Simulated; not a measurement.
A set of 12 reactions (carbene extrusion), with CCSD(T)/CBS values in kJ/mol:

```tsv
reaction	ΔE
`COCN` → `[CH2]` (triplet) + `CON`	570.1
`C#[C][GeH]([CH3])[F]` → `C#[C][GeH2][F]` + `[CH2]` (triplet)	481.8
`B[O][GeH2][CH3]` → `B[O][GeH3]` + `[CH2]` (triplet)	475.5
`C[Te]C(C)=N` → `[CH2]` (triplet) + `C[Te]C=N`	465.3
`CS[SiH](F)[SiH3]` → `[CH2]` (triplet) + `F[SiH]([SiH3])S`	422.8
`CB(F)F` → `FBF` + `[CH2]` (triplet)	489.3
`FC(F)O[SiH3]` → `F[C]F` + `O[SiH3]`	251.5
`C[BH][GeH2][CH3]` → `[BH2][GeH2][CH3]` + `[CH2]` (triplet)	487.0
`CNC(=N)O` → `[CH2]` (triplet) + `N=C(N)O`	411.1
`CB1[SiH2]S1` → `B1[SiH2]S1` + `[CH2]` (triplet)	485.7
`C[SiH](S)CS` → `[CH2]` (triplet) + `C[SiH](S)S`	358.9
`CCc1ccccc1` → `[CH2]` (triplet) + `Cc1ccccc1`	436.7
```

Gas-phase electronic energies from the program, PBE0-D4/def2-TZVP geometries. CBS: MP2 limit from def2 TZ/QZ plus the TZ coupled-cluster correction, frozen cores. Small cases extrapolate CCSD(T) itself. DFT in def2-TZVPP. B3LYP here is the variant with VWN-RPA as its local correlation; programs differ in this. Triplets are unrestricted, without spin–orbit coupling. def2 core potentials past Kr. For Ge, Te outer-core shells are correlated without core-valence functions, which leaves a few kJ/mol of doubt a bond. Scalar relativity is left out up to krypton. One conformer a species, not always the lowest.

Q: Give the mean, mean absolute and largest difference (level minus CCSD(T)/CBS, kJ/mol) for: PBE-D4, PBE0-D4, B3LYP-D4, ωB97X-V, ωB97M-V, B2PLYP, B3LYP, HF/def2-TZVPP, MP2/def2-TZVPP, SCS-MP2/def2-TZVPP, CCSD/def2-TZVPP, CCSD(T)/def2-TZVPP, SCS-MP2/def2-QZVPP, MP2/CBS(def2). (Estimate.)

A: The calculation gave: 
```csv
level,mean,mean absolute,largest
PBE-D4,6.4,6.6,12.6
PBE0-D4,-0.2,4.9,22.0
B3LYP-D4,-6.8,7.3,-11.1
ωB97X-V,9.4,9.4,12.4
ωB97M-V,1.9,2.2,5.8
B2PLYP,-9.4,9.4,-12.4
B3LYP,-17.2,17.2,-22.9
HF/def2-TZVPP,-138.6,138.6,-156.6
MP2/def2-TZVPP,3.9,3.9,15.0
SCS-MP2/def2-TZVPP,1.8,2.2,5.1
CCSD/def2-TZVPP,-21.3,21.3,-26.3
CCSD(T)/def2-TZVPP,-10.8,10.8,-13.6
SCS-MP2/def2-QZVPP,9.2,9.2,13.2
MP2/CBS(def2),14.7,14.7,20.2
```

The largest T1 diagnostic in the set is 0.017, for `F[C]F` (customary mark 0.02).

CCSD(T)/CBS is a level of theory with its own doubt, and the functionals carry their triple-zeta basis error, so these figures describe this set and don't rank the functionals.

Wall times of runs on species here (3 to 18 atoms): PBE-D4/def2-TZVPP single point (26 runs), 0.5 to 15 s each on 2 to 4 threads, plus one NVIDIA H100 GPU for 2 of the runs; wB97X-V/def2-TZVPP single point (26 runs), 0.96 to 36 s each on 2 to 4 threads, plus one NVIDIA H100 GPU for 2 of the runs; PBE0-D4/def2-TZVP relaxation (26 runs), 2.4 s to 2.2 min each on 2 to 4 threads, plus one NVIDIA H100 GPU for 2 of the runs; PBE0-D4/def2-TZVP vibrational analysis (17 runs), 1.9 s to 8.1 min each on 2 to 4 threads, plus one NVIDIA H100 GPU for one of the runs. They ran on various AMD EPYC, Arm Neoverse and Intel Xeon processors (where recorded). Some hosts and some GPUs were shared with other jobs. The program was a development build.
